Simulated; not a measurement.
Values are calculated unless marked as measured or tabulated.
The einsteinium ion Es+, configuration [Rn] 5f11 7s1 (the NIST ground configuration).

Code: a radial shooting solver on a logarithmic mesh with Libxc functionals. Model: scalar-relativistic Kohn-Sham, XLYP, spin-unpolarised, spherical densities, point nucleus.

Energy parts (eV):
total: -920662.01
kinetic: 1124869.84
electron-nucleus: -2368953.17
Hartree: 338203.24
exchange-correlation: -14781.92

Orbitals (lengths in bohr, moments of r in powers of bohr; r(90%) holds 90 % of the orbital's charge):
| orbital | occ. | eigenvalue (eV) | <1/r> | <r> | <r^2> | r(90%) |
|---|---|---|---|---|---|---|
| 1s | 2 | -139401.4 | 142.0 | 0.01216 | 0.0002102 | 0.0227 |
| 2s | 2 | -26829.84 | 33.46 | 0.05104 | 0.003112 | 0.0801 |
| 2p | 6 | -21610.62 | 26.56 | 0.04872 | 0.002916 | 0.0799 |
| 3s | 2 | -6932.851 | 12.22 | 0.1320 | 0.01998 | 0.194 |
| 3p | 6 | -5510.351 | 10.31 | 0.1382 | 0.02219 | 0.207 |
| 3d | 10 | -4425.239 | 9.474 | 0.1262 | 0.01861 | 0.195 |
| 4s | 2 | -1843.483 | 5.348 | 0.2837 | 0.09082 | 0.405 |
| 4p | 6 | -1380.995 | 4.593 | 0.3093 | 0.1086 | 0.446 |
| 4d | 10 | -967.7504 | 4.144 | 0.3197 | 0.1175 | 0.472 |
| 4f | 14 | -547.1193 | 3.805 | 0.3101 | 0.1117 | 0.476 |
| 5s | 2 | -426.3386 | 2.469 | 0.5770 | 0.3721 | 0.813 |
| 5p | 6 | -278.6705 | 2.096 | 0.6549 | 0.4813 | 0.930 |
| 5d | 10 | -137.9995 | 1.758 | 0.7579 | 0.6523 | 1.10 |
| 5f | 11 | -11.0772 | 1.172 | 1.156 | 1.676 | 1.88 |
| 6s | 2 | -64.7927 | 1.041 | 1.275 | 1.819 | 1.82 |
| 6p | 6 | -31.1293 | 0.7916 | 1.632 | 3.012 | 2.38 |
| 7s | 1 | -9.5660 | 0.3521 | 3.535 | 14.05 | 5.15 |

The highest occupied level is 7s at -9.566 eV. Summed over all electrons, <r^2> = 68.31 bohr^2, which gives a Langevin (diamagnetic) susceptibility term of -54.1 x 10^-6 cm^3/mol. The density falls to 0.001 e/bohr^3 at r = 4.38 bohr.

Timing: the calculation behind this needed 0.22 s of wall time on one thread (processor not recorded).
